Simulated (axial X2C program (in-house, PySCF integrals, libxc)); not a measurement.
## RaSi: cheaper levels and CCSD(T), 2c

Calculated with an axial X2C code built on PySCF integrals. Two-component (2c) means X2C with spin–orbit coupling and atomic mean-field two-electron Coulomb and Gaunt terms. Basis: Ra dyall-cv3z [15s17p11d7f1g], Si dyall-v3z [8s7p2d1f] (cores contracted in-house); Gaussian nuclei, density fitting, unrestricted open shells. Masses: Ra 226.025 u, Si 27.977 u.

State: Ω = 1 (⟨Sz⟩ = 1.00, ⟨Lz⟩ = 0.00 at HF); fragments Ra + Si.

| level | Re (Å) | ωe (cm⁻¹) | De (eV) |
| --- | --- | --- | --- |
| PBE0 | 3.135 | 201.7 | 1.66 |
| HF | 3.280 | 185.4 | 1.32 |
| CCSD | 3.191 | 197.2 | 1.29 |
| LDA | 3.082 | 212.6 | 1.94 |

Correlated methods: 14 electrons correlated (number of frozen shells: Ra 5 s, 4 p, 3 d, 1 f; Si 2 s, 1 p), 272 virtual spin orbitals or spinors in MP2, 90 natural virtuals in coupled cluster.

CCSD(T), same Hamiltonian and basis:

Re = 3.182 Å, ωe = 198.9 cm⁻¹, De = 1.28 eV; T1 = 0.023 (Lee–Taylor normalisation).

Q: Give the differences from CCSD(T) in the columns below.

A: 

| level | ΔRe (Å) | Δωe (cm⁻¹) | ΔDe (eV) |
| --- | --- | --- | --- |
| PBE0 | -0.047 | 2.8 | 0.38 |
| HF | 0.098 | -13.5 | 0.04 |
| CCSD | 0.009 | -1.7 | 0.01 |
| LDA | -0.100 | 13.7 | 0.66 |

The state is one determinant whose occupation by symmetry is held fixed; it was picked as the lowest of a PBE0 search that is not exhaustive. Dissociation energies refer to the lowest single-determinant-based atoms at the same level and basis. Density functionals use the spin component along the axis (collinear). CCSD and (T) use frozen natural virtuals with an MP2 correction for the truncation; (T) itself is uncorrected, so its De runs slightly low. In 2c an atomic determinant is not the ground J level, so De misses part of the atomic spin–orbit lowering. This holds for PBE0, CCSD, LDA, CCSD(T). Other states lie close and PBE0, whose exact exchange favours high spin, may order them wrongly; the determinant shown need not be the ground state. The nearest other 2c determinant of the search, Ω = 2, lies 0.27 eV up at the distance of the search. The functionals have no current-density term, which raises determinants with orbital currents, atoms included. With several unpaired electrons one determinant need not be a pure state. Open-shell Ω = 0 determinants with evenly filled partner blocks cannot be reached by this program, so the Ω shown need not be the lowest component. This is the Ω = 1 component of a π² triplet; the 0⁺ component is not one determinant and can lie lowest. The determinant is spin-polarised beyond a pure state at some levels (its spin-free form has ⟨S²⟩ too high), which makes Re and μ there less reliable.

Timing: 4 timed runs behind this (inputs of 2 atoms) took 5.7 to 62 s of wall time each, on one thread of Arm Neoverse V1. The hosts were shared, so the times are rough.
